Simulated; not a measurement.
Reaction (substitution at a C–C bond): `FC(F)(F)Cc1ccccc1` + `O=CO` → `O=COC(F)(F)F` + toluene

Isolated molecules relaxed with PBE0-D4/def2-TZVP; ΔE leaves out vibrations. CBS: MP2 limit from def2 TZ/QZ plus the TZ coupled-cluster correction, frozen cores. This one scheme is used for every species. Functionals use def2-TZVPP. One conformer a species, not always the lowest.

Problem. Is it downhill or uphill in electronic energy at CCSD(T)/CBS, and by how much? (Estimate.)

Solution. The calculation gave: Uphill: ΔE = +0.54 eV.

Problem. What do these levels give: ωB97M-V, revPBE, MP2/def2-SVP, CCSD/def2-SVP, CCSD/def2-TZVPP, CCSD/CBS(def2)? (An estimate is asked.)

Solution. Computed: ωB97M-V 0.50, revPBE 0.47, MP2/def2-SVP 0.43, CCSD/def2-SVP 0.40, CCSD/def2-TZVPP 0.50, CCSD/CBS(def2) 0.53 eV.

Largest T1 diagnostic among the species: 0.016.

Leaving LDA and LC-ωPBE aside and taking each functional with its dispersion term where it has one, the values, not all of them listed here, spread over 0.07 eV, from B97M-V to PBE-D4. The D4 term adds +0.04 eV with B3LYP and +0.03 eV with PBE0; it sums over pairs of atoms, weighted by their polarisabilities, and B3LYP, whose exchange is more repulsive, gets the larger term. In def2-TZVPP, CCSD(T) changes the Hartree–Fock value by +0.14 eV (the triples alone add +0.01 eV) and MP2 changes it by +0.18 eV.

B3LYP here is the variant with VWN-RPA as its local correlation; programs differ in this.

Wall times of runs on species here (5 to 18 atoms): PBE-D4/def2-TZVPP single point (4 runs), 0.9 to 12 s each on 2 to 4 threads, plus one NVIDIA H100 GPU for 2 of the runs; PBE0-D4/def2-TZVP vibrational analysis (3 runs), 51 s to 3.3 min each on 2 to 4 threads, plus one NVIDIA H100 GPU for one of the runs. They ran on various AMD EPYC processors. The hosts and some GPUs were shared with other jobs. The program was a development build.
